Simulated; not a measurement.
Reactions of CH$_{5}$AlF$_{2}$Si, SMILES `[CH3][Al]([F])[SiH2]F`.

Program: an electronic-structure code. Geometries: PBE0-D4/def2-TZVP. ΔE: electronic, gas phase. CCSD(T)/CBS is the MP2 limit (def2-TZVPP, def2-QZVPP) plus CCSD(T) − MP2 in def2-TZVPP, frozen cores. This one scheme is used for every species. DFT in def2-TZVPP. Elements past krypton have def2 core potentials. For Ge, Sn outer-core shells are correlated without core-valence functions, which leaves a few kJ/mol of doubt a bond. Scalar relativity is left out up to krypton. One conformer a species, not always the lowest.

```json
{"reaction": "`[CH3][Al]([F])[SiH2]F` + `N[SiH3]` → `[CH3][Al]([F])[NH][SiH3]` + `F[SiH3]`", "r2SCAN-D4 (eV)": "-1.19", "PBE0-D4 (eV)": "-1.06", "ωB97X-V (eV)": "-1.17", "MP2/CBS(def2) (eV)": "-1.33", "CCSD(T)/CBS(def2) (eV)": "-1.23"}
{"reaction": "`[CH3][Al]([F])[SiH2]F` + H₂O → `[CH3][Al]([OH])[F]` + `F[SiH3]`", "r2SCAN-D4 (eV)": "-1.57", "PBE0-D4 (eV)": "-1.39", "ωB97X-V (eV)": "-1.55", "MP2/CBS(def2) (eV)": "-1.66", "CCSD(T)/CBS(def2) (eV)": "-1.56"}
{"reaction": "`[CH3][Al]([F])[SiH2]F` + `CO[SiH2][NH][GeH3]` → `CO[SiH2]N[SiH2]F` + `[CH3][Al]([F])[GeH3]`", "r2SCAN-D4 (eV)": "-1.16", "PBE0-D4 (eV)": "-1.10", "ωB97X-V (eV)": "-1.08", "MP2/CBS(def2) (eV)": "-1.18", "CCSD(T)/CBS(def2) (eV)": "-1.14"}
{"reaction": "`[CH3][Al]([F])[SiH2]F` + `CC(C)O[SiH2]Cl` → `CC(C)[O][Al]([CH3])[F]` + `F[SiH2][SiH2]Cl`", "r2SCAN-D4 (eV)": "-0.35", "PBE0-D4 (eV)": "-0.32", "ωB97X-V (eV)": "-0.31", "MP2/CBS(def2) (eV)": "-0.32", "CCSD(T)/CBS(def2) (eV)": "-0.31"}
{"reaction": "`[CH3][Al]([F])[SiH2]F` + `[OH][GeH3]` → `[CH3][Al]([F])[O][GeH3]` + `F[SiH3]`", "r2SCAN-D4 (eV)": "-1.70", "PBE0-D4 (eV)": "-1.55", "ωB97X-V (eV)": "-1.70", "MP2/CBS(def2) (eV)": "-1.85", "CCSD(T)/CBS(def2) (eV)": "-1.75"}
{"reaction": "`[CH3][Al]([F])[SiH2]F` + H₂O → `[CH3][Al]([OH])[SiH2]F` + H–F", "r2SCAN-D4 (eV)": "0.51", "PBE0-D4 (eV)": "0.49", "ωB97X-V (eV)": "0.52", "MP2/CBS(def2) (eV)": "0.50", "CCSD(T)/CBS(def2) (eV)": "0.51"}
{"reaction": "`[CH3][Al]([F])[SiH2]F` → `FC[SiH](F)[AlH2]`", "r2SCAN-D4 (eV)": "3.25", "PBE0-D4 (eV)": "3.15", "ωB97X-V (eV)": "3.14", "MP2/CBS(def2) (eV)": "3.46", "CCSD(T)/CBS(def2) (eV)": "3.30"}
{"reaction": "`[CH3][Al]([F])[SiH2]F` + CH₃OH → `C[O][Al]([CH3])[F]` + `F[SiH3]`", "r2SCAN-D4 (eV)": "-1.53", "PBE0-D4 (eV)": "-1.36", "ωB97X-V (eV)": "-1.51", "MP2/CBS(def2) (eV)": "-1.65", "CCSD(T)/CBS(def2) (eV)": "-1.54"}
{"reaction": "`[CH3][Al]([F])[SiH2]F` → `[CH3][Al]([F])[F]` + `[SiH2]`", "r2SCAN-D4 (eV)": "1.93", "PBE0-D4 (eV)": "1.92", "ωB97X-V (eV)": "1.86", "MP2/CBS(def2) (eV)": "1.81", "CCSD(T)/CBS(def2) (eV)": "1.70"}
{"reaction": "`[CH3][Al]([F])[SiH2]F` + `C[O][SnH]([OH])[Cl]` → `C[O][Al]([CH3])[F]` + `[OH][SnH]([Cl])[SiH2]F`", "r2SCAN-D4 (eV)": "-1.47", "PBE0-D4 (eV)": "-1.43", "ωB97X-V (eV)": "-1.40", "MP2/CBS(def2) (eV)": "-1.49", "CCSD(T)/CBS(def2) (eV)": "-1.41"}
```

Largest T1 diagnostic: 0.014, for `[SiH2]`.

Wall-clock times of runs on species here (2 to 17 atoms): PBE0-D4/def2-TZVPP single point (23 runs), 0.15 to 31 s each on 2 to 4 threads, plus one NVIDIA H100 GPU for 4 of the runs; r2SCAN-D4/def2-TZVPP single point (23 runs), 0.45 to 20 s each on 2 to 4 threads, plus one NVIDIA H100 GPU for 4 of the runs; MP2/def2-QZVPP single point (15 runs), 4 to 33 s each on 2 to 4 threads, plus one NVIDIA H100 GPU for 5 of the runs; CCSD(T)/def2-QZVPP single point (8 runs), 0.75 to 87 s each on 2 to 4 threads, plus one NVIDIA H100 GPU for one of the runs; PBE0-D4/def2-TZVP vibrational analysis (13 runs), 0.8 s to 1.7 min each on 2 to 4 threads; PBE0-D4/def2-TZVP relaxation (23 runs), 0.76 s to 2.9 min each on 2 to 4 threads, plus one NVIDIA H100 GPU for 5 of the runs. They ran on various AMD EPYC, Arm Neoverse and Intel Xeon processors (where recorded). Some hosts and some GPUs were shared, and the program was a development build.
